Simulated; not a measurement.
Input:
A basis named .json is the Basis Set Exchange file of that set.

Input:
```yaml
crystal:
  periodic: [false, false, false]
  atoms:
    - {symbol: Ga, position_ang: [0.69600210, 0.33511420, 0.24098457]}
    - {symbol: Br, position_ang: [-0.59278037, 1.38253484, -1.41382864]}
    - {symbol: Br, position_ang: [-0.02367863, -1.67935028, 1.20038516]}
basis:
  gaussian:
    orbitals: aug-cc-pVTZ
    fitting: {mean_field: def2-universal-jkfit, correlation: aug-cc-pVTZ-RIFIT.json}
magnetization: {spin_polarized: true, initial_magnetization: 1}
correlation: {method: mp2, electrons: outside_noble_gas}
```

### Question
Predict the final energy.

### Answer
-7068.69382 Eh (RI-MP2/aug-cc-pVTZ). The basis has 177 functions.

It need not be the lowest isomer of its formula.
